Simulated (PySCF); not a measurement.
Predicted microwave data (PBE0/pcSseg-1 in PySCF (dipole) on a GFN2-xTB geometry, gas phase) for one isomer of C5H5F6P:

```
Rotational constants : A = 889.1, B = 880.0, C = 543.5 MHz
Dipole components    : |μa| = 1.21 D, |μb| = 2.70 D, |μc| = 0.02 D
Inertial defect      : -212.83 u·Å²
κ                    : 0.95
```

Question: Which candidate fits, each taken in the one conformer that was computed?
A. `[CH2:1]=[C:2]([CH3:3])[P:4]([C:5]([F:6])([F:7])[F:8])[C:9]([F:10])([F:11])[F:12]` with C1–C2–P4–C5 34°
B. `[CH2:1]=[CH:2][P:3]([CH2:4][C:5]([F:6])([F:7])[F:8])[C:9]([F:10])([F:11])[F:12]` with C1–C2–P3–C4 -133°, C2–P3–C4–C5 79°
C. `[F:1][C:2]([F:3])([F:4])[P:5]([CH:6]1[CH2:7][CH2:8]1)[C:9]([F:10])([F:11])[F:12]` with C2–P5–C6–C7 164°
D. `[F:1][C:2]([F:3])([F:4])[CH:5]1[CH2:6][P:7]([C:8]([F:9])([F:10])[F:11])[CH2:12]1` with C2–C5–C6–P7 -96°, C5–C6–P7–C8 -111°, C6–P7–C12–C5 15°, C2–C5–C12–P7 96°
E. `[CH3:1]/[C:2](=[P:3]\[CH2:4][C:5]([F:6])([F:7])[F:8])[C:9]([F:10])([F:11])[F:12]` with C2–P3–C4–C5 -174°

Answer: C. It is FC(F)(F)P(C1CC1)C(F)(F)F. The candidates at the same level (rigid rotor, commonest isotopes):

```
                   SMILES  A (MHz)  B (MHz)  C (MHz)  μa (D)  μb (D)  μc (D)  Δ (u·Å²)  point group                        rotor
  C=CP(CC(F)(F)F)C(F)(F)F     1257    527.2    441.0    0.09    1.03    0.79   -214.83           C1               asymmetric top
C=C(C)P(C(F)(F)F)C(F)(F)F     1026    836.1    575.3    0.72    2.57    0.28   -218.46           C1               asymmetric top
 FC(F)(F)C1CP(C(F)(F)F)C1     2048    414.8    408.4    0.35    0.00    1.48   -227.53           Cs  near-prolate asymmetric top
C/C(=P\CC(F)(F)F)C(F)(F)F     1948    343.8    326.6    0.14    3.25    0.18   -182.16           C1  near-prolate asymmetric top
 FC(F)(F)P(C1CC1)C(F)(F)F    889.1    880.0    543.5    1.21    2.70    0.02   -212.83            –                            –
```

`C/C(=P\CC(F)(F)F)C(F)(F)F` has A 119 % too high; `FC(F)(F)C1CP(C(F)(F)F)C1` has A 130 % too high; `C=CP(CC(F)(F)F)C(F)(F)F` has A 41 % too high; `C=C(C)P(C(F)(F)F)C(F)(F)F` has A 15 % too high. No structure here is proved a minimum.

Cost: 5 timed runs behind this (PBE0/pcSseg-1 NMR shielding; inputs of 17 atoms) needed 41 s to 2.8 min of wall time each (median 47 s), on one thread of Arm Neoverse V1 or Arm Neoverse V2 (where recorded). Some hosts were shared with other jobs, which can slow a run.
